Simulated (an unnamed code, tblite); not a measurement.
Removing and adding an electron: Cu(PH3)(CN) (CH₃CuNP). Charge 0, multiplicity 1. Geometry: PBE-D4/def2-SVP. The unnamed code, gas phase; energy differences of separate SCF runs; the oxidised species was run as a doublet alone; the reduced species was run as a doublet alone.

Cartesian coordinates in Å:
```
Cu 0.452 0.699 -0.196
P -0.704 -1.095 0.300
H -0.652 -1.620 1.630
H -0.450 -2.315 -0.402
H -2.127 -1.077 0.153
C 1.430 2.221 -0.612
N 2.052 3.188 -0.872
```

The xTB rows come from tblite.

(1) Estimate orbital energies and vertical ionisation energies and electron affinities at: GFN1-xTB; GFN2-xTB; PBE-D4/def2-TZVP; PBE-D4/def2-TZVPD; r2SCAN-D4/def2-TZVP; r2SCAN-D4/def2-TZVPD; PBE0-D4/def2-TZVP; PBE0-D4/def2-TZVPD.

## Answers

(1) 
```tsv
level	−HOMO (eV)	vertical IE (eV)	−LUMO (eV)	vertical EA (eV)	HOMO–LUMO gap (eV)	IE − EA (eV)	remarks
GFN1-xTB	10.94	13.83	7.50	4.55	3.44	9.28	–
GFN2-xTB	9.43	13.00	6.91	4.31	2.52	8.68	–
PBE-D4/def2-TZVP	6.36	9.62	2.27	–	4.09	–	–
PBE-D4/def2-TZVPD	6.39	–	2.40	0.11	3.99	–	HOMO above zero (-1 doublet)
r2SCAN-D4/def2-TZVP	6.48	9.62	2.08	–	4.41	–	–
r2SCAN-D4/def2-TZVPD	6.50	–	2.19	0.11	4.31	–	HOMO above zero (-1 doublet)
PBE0-D4/def2-TZVP	7.78	9.80	1.40	–	6.38	–	–
PBE0-D4/def2-TZVPD	7.81	–	1.57	0.00	6.24	–	HOMO above zero (-1 doublet)
```

   A HOMO above zero means that the electron is unbound at that level or that self-interaction error raises the level; the energy of removing that electron tells which. Raw xTB energy differences between charge states are shifted by several eV; the methods need an empirical correction for them. A negative affinity means that the extra electron isn't bound; its size then hangs on the basis.

Timing (inputs of 7 atoms), wall time on Arm Neoverse V1: r2SCAN-D4/def2-TZVPD single point in the unnamed code (2 runs), 4.9 to 23 s each on 4 threads. The times give a sense of scale. The hosts were shared with other jobs. The unnamed code was a development build.
